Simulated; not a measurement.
Consider the formal exchange of groups at the Al–F bond: `[F][AlH][SH]` + `[SiH3]C1CC1` → `[SiH3][AlH][SH]` + `FC1CC1`.

Computed with an electronic-structure code on PBE0-D4/def2-TZVP structures; ΔE is electronic, products minus reactants. CCSD(T)/CBS adds triple-zeta CCSD(T) − MP2 to the extrapolated MP2 energy (def2 sets, frozen cores). This one scheme is used for every species. DFT in def2-TZVPP. B3LYP here is the variant with VWN-RPA as its local correlation; programs differ in this. HSE06 is defined as in plane-wave codes. Each species was taken in one conformer, which may not be the lowest.

`[F][AlH][SH]`:

Z-matrix (Å, degrees):
```
Al
F 1 1.645
S 1 2.169 2 116.3
H 1 1.569 2 119.8 3 -180.0
H 3 1.345 1 91.6 2 179.9
```

`[SiH3]C1CC1`:

Z-matrix (Å, degrees):
```
Si
C 1 1.853
H 1 1.489 2 111.5
H 1 1.489 2 111.6 3 121.0
H 1 1.490 2 108.2 3 -119.5
C 2 1.509 1 119.9 3 154.3
C 2 1.509 1 119.9 3 84.9
H 2 1.086 1 116.0 3 -60.4
H 6 1.083 2 117.5 1 142.5
H 6 1.084 2 118.2 1 -1.0
H 7 1.083 2 117.5 1 -142.5
H 7 1.084 2 118.2 1 1.0
```

`[SiH3][AlH][SH]`:

```xyz
8

Si   -0.641   -0.491   -1.334
Al    0.497   -0.104    0.798
S     0.407    1.926    1.602
H    -1.233    0.759   -1.883
H    -1.739   -1.487   -1.171
H     0.304   -1.039   -2.349
H     1.282   -1.195    1.637
H     1.122    1.631    2.701
```

`FC1CC1`:

Cartesian coordinates in Å:
```
F -0.427 1.290 1.348
C -0.038 0.811 0.130
C -0.681 -0.432 -0.357
C 0.757 -0.439 0.106
H 0.188 1.618 -0.558
H -1.407 -0.888 0.304
H -0.899 -0.524 -1.413
H 0.957 -0.900 1.065
H 1.550 -0.536 -0.625
```

```
             level  ΔE (kJ/mol)  difference from CCSD(T)/CBS
       LDA (SPW92)        228.9                        -38.0
            PBE-D4        231.9                        -35.0
         revPBE-D4        236.9                        -30.0
           BLYP-D4        249.2                        -17.7
         r2SCAN-D4        251.6                        -15.3
            B97M-V        251.8                        -15.1
          B3LYP-D4        253.0                        -13.9
        r2SCANh-D4        252.9                        -14.0
        r2SCAN0-D4        254.8                        -12.1
          HSE06-D4        238.4                        -28.5
          BHLYP-D4        259.5                         -7.4
      CAM-B3LYP-D4        256.3                        -10.6
           ωB97X-V        249.6                        -17.3
           ωB97M-V        259.9                         -7.0
            B2PLYP        262.1                         -4.8
          PBE-QIDH        258.3                         -8.6
               PBE        229.2                        -37.7
            revPBE        227.4                        -39.5
              BLYP        242.8                        -24.1
            r2SCAN        250.9                        -16.0
              PBE0        236.9                        -30.0
           r2SCANh        252.2                        -14.7
             HSE06        236.5                        -30.4
         CAM-B3LYP        254.2                        -12.7
           LC-ωPBE        248.8                        -18.1
RPA@PBE/def2-TZVPP        252.4                        -14.5
       HF/def2-SVP        243.1                        -23.8
      MP2/def2-SVP        268.0                          1.1
     CCSD/def2-SVP        247.6                        -19.3
  CCSD(T)/def2-SVP        246.5                        -20.4
     HF/def2-TZVPP        257.4                         -9.5
    MP2/def2-TZVPP        283.6                         16.7
SCS-MP2/def2-TZVPP        276.4                          9.5
   CCSD/def2-TZVPP        261.1                         -5.8
CCSD(T)/def2-TZVPP        260.6                         -6.3
     HF/def2-QZVPP        260.9                         -6.0
    MP2/def2-QZVPP        288.4                         21.5
SCS-MP2/def2-QZVPP        281.3                         14.4
     MP2/CBS(def2)        289.9                         23.0
    CCSD/CBS(def2)        267.4                          0.5
       CCSD(T)/CBS        266.9                            0
```

Largest T1 diagnostic among the species: 0.013.

From r2SCAN to r2SCAN0 (25 % exact exchange), in def2-TZVPP and without D4, ΔE moves by +3.2 kJ/mol. The D4 term adds +4.4 kJ/mol with B3LYP and +2.2 kJ/mol with PBE0; it sums over pairs of atoms, weighted by their polarisabilities, and B3LYP, whose exchange is more repulsive, gets the larger term.

CCSD(T)/CBS has its own doubt, a few kJ/mol and more with outer-core shells, so smaller differences from it don't rank the levels.

Wall-clock times of runs on species here (5 to 12 atoms): CCSD(T)/def2-SVP single point (4 runs), 0.5 to 4.1 s each; PBE-D4/def2-TZVPP single point (4 runs), 0.95 to 3.2 s each; HSE06-D4/def2-TZVPP single point, 2.8 s; r2SCANh-D4/def2-TZVPP single point (4 runs), 1.8 to 5.5 s each; PBE0-D4/def2-TZVP relaxation (4 runs), 15 to 21 s each; CCSD(T)/def2-QZVPP single point, 4.3 min. They ran on 2 threads of AMD EPYC 7B13 or Arm Neoverse V2 (where recorded). Some hosts were shared, and the program was a development build.
